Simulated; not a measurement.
Reactions of `C[SiH]([GeH3])C#N`.

Computed with an electronic-structure code on PBE0-D4/def2-TZVP structures; ΔE is electronic, products minus reactants. CBS: MP2 limit from def2 TZ/QZ plus the TZ coupled-cluster correction, frozen cores. This one scheme is used for every species. DFT in def2-TZVPP. For Ge outer-core shells are correlated without core-valence functions, which leaves a few kJ/mol of doubt a bond. Scalar relativity is left out up to krypton. Each species was taken in one conformer, which may not be the lowest.

```
                                                                    reaction  r2SCAN-D4 (kJ/mol)  PBE0-D4 (kJ/mol)  ωB97X-V (kJ/mol)  HF/CBS(def2) (kJ/mol)  CCSD(T)/CBS(def2) (kJ/mol)
                              `C[SiH]([GeH3])C#N` → `N#[C][GeH3]` + `C[SiH]`                 296               290               281                    244                         273
   `C[SiH]([GeH3])C#N` + `N[SiH](F)F` → `F[SiH](F)[NH][GeH3]` + `C[SiH2]C#N`                  14                18                 5                    -13                           7
`C[SiH]([GeH3])C#N` + `O[SiH](Cl)Cl` → `Cl[SiH](Cl)[O][GeH3]` + `C[SiH2]C#N`                 -19               -12               -29                    -56                         -26
              `C[SiH]([GeH3])C#N` + `CCBS` → `CC[BH][GeH3]` + `C[SiH](S)C#N`                  65                66                61                     56                          59
                       `C[SiH]([GeH3])C#N` + CH₄ → `C[SiH](C)[GeH3]` + `C#N`                  56                53                54                     61                          53
                           `C[SiH]([GeH3])C#N` + H₂S → `C[SiH](S)C#N` + GeH₄                 -44               -40               -44                    -52                         -42
              `C[SiH]([GeH3])C#N` + `CC=N` → `C[C](=N)[GeH3]` + `C[SiH2]C#N`                  38                43                36                     33                          34
                       `C[SiH]([GeH3])C#N` + H–F → `C[SiH](F)[GeH3]` + `C#N`                 -86               -76               -87                   -102                         -81
         `C[SiH]([GeH3])C#N` + `FB(S)Cl` → `F[B](Cl)[GeH3]` + `C[SiH](S)C#N`                  37                38                32                     28                          30
                      `C[SiH]([GeH3])C#N` + HCl → `C[SiH](Cl)[GeH3]` + `C#N`                 -53               -53               -54                    -56                         -54
```

Largest T1 diagnostic: 0.014, for `C#N`.

Wall times of runs on species here (2 to 14 atoms): PBE0-D4/def2-TZVPP single point (24 runs), 0.15 to 8.5 s each on 2 to 4 threads, plus one NVIDIA H100 GPU for one of the runs; wB97X-V/def2-TZVPP single point (24 runs), 0.4 to 11 s each on 2 to 4 threads, plus one NVIDIA H100 GPU for one of the runs; CCSD(T)/def2-TZVPP single point (24 runs), 0.25 s to 5.4 min each on 2 to 4 threads, plus one NVIDIA H100 GPU for 5 of the runs; PBE0-D4/def2-TZVP vibrational analysis (18 runs), 1.2 s to 5.5 min each on 2 to 4 threads. They ran on various AMD EPYC, Arm Neoverse and Intel Xeon processors (where recorded). Some hosts and some GPUs were shared with other jobs. The program was a development build.
